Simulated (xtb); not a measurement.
xtb input (GFN2-xTB):

```bash
xtb mol.xyz --gfn 2 --sp --chrg 1 --uhf 0
```
mol.xyz:
```
3

Zn    -0.35662410    -0.64163584    -0.28468032
S      0.57711211     1.17392582     0.45907469
H      1.46492907     0.46626226     1.19521433
```

End of the output:

```
         :::::::::::::::::::::::::::::::::::::::::::::::::::::
         ::                     SUMMARY                     ::
         :::::::::::::::::::::::::::::::::::::::::::::::::::::
         :: total energy              -3.807532700635 Eh    ::
         :: gradient norm              0.002906793690 Eh/a0 ::
         :: HOMO-LUMO gap              0.940897633796 eV    ::
         ::.................................................::
         :: SCC energy                -3.819619105958 Eh    ::
         :: -> isotropic ES            0.177970598091 Eh    ::
         :: -> anisotropic ES         -0.004308584854 Eh    ::
         :: -> anisotropic XC          0.006059729835 Eh    ::
         :: -> dispersion             -0.001167485889 Eh    ::
         :: repulsion energy           0.012086405323 Eh    ::
         :: add. restraining           0.000000000000 Eh    ::
         :: total charge               1.000000000000 e     ::
         :::::::::::::::::::::::::::::::::::::::::::::::::::::

           -------------------------------------------------
          |                Property Printout                |
           -------------------------------------------------

    * Orbital Energies and Occupations

         #    Occupation            Energy/Eh            Energy/eV
      -------------------------------------------------------------
         1        2.0000           -0.9917731             -26.9875
         2        2.0000           -0.7635718             -20.7778
         3        2.0000           -0.7463076             -20.3081
         4        2.0000           -0.6549579             -17.8223 (HOMO)
         5                         -0.6203805             -16.8814 (LUMO)
         6                         -0.4130915             -11.2408
         7                         -0.3795797             -10.3289
         8                         -0.3758856             -10.2284
         9                         -0.2700124              -7.3474
        10                         -0.2550223              -6.9395
        11                         -0.2537321              -6.9044
        12                         -0.2491222              -6.7790
        13                          0.0191633               0.5215
        14                          0.2563772               6.9764
      -------------------------------------------------------------
                  HL-Gap            0.0345774 Eh            0.9409 eV
Note: The following floating-point exceptions are signalling: IEEE_DENORMAL
normal termination of xtb
             Fermi-level           -0.6376692 Eh          -17.3519 eV

     #   Z          covCN         q      C6AA      α(0)
     1  30 Zn       0.844     0.450   247.517    36.397
     2  16 S        1.765     0.292   129.693    19.169
     3   1 H        0.921     0.258     0.846     1.438

 Mol. C6AA /au·bohr⁶  :        770.686201
 Mol. C8AA /au·bohr⁸  :      48297.492885
 Mol. α(0) /au        :         57.004177

Wiberg/Mayer (AO) data.
largest (>0.10) Wiberg bond orders for each atom

 ---------------------------------------------------------------------------
     #   Z sym  total        # sym  WBO       # sym  WBO       # sym  WBO
 ---------------------------------------------------------------------------
     1  30 Zn   1.393 --     2 S    1.346
     2  16 S    2.232 --     1 Zn   1.346     3 H    0.886
     3   1 H    0.933 --     2 S    0.886
 ---------------------------------------------------------------------------

Topologies differ in total number of bonds
Writing topology from bond orders to xtbtopo.mol

molecular dipole:
                 x           y           z       tot (Debye)
 q only:        0.730       0.330       0.595
   full:        0.415      -0.256       0.343       1.514
molecular quadrupole (traceless):
                xx          xy          yy          xz          yz          zz
 q only:        0.549       2.556       0.198       3.083       2.054      -0.747
  q+dip:        0.607       2.773       0.256       3.506       2.226      -0.863
   full:        0.827       2.271      -0.006       3.981       1.813      -0.821

           -------------------------------------------------
          | TOTAL ENERGY               -3.807532700635 Eh   |
          | GRADIENT NORM               0.002906793690 Eh/α |
          | HOMO-LUMO GAP               0.940897633796 eV   |
           -------------------------------------------------

------------------------------------------------------------------------
------------------------------------------------------------------------
 total:
 SCF:
```
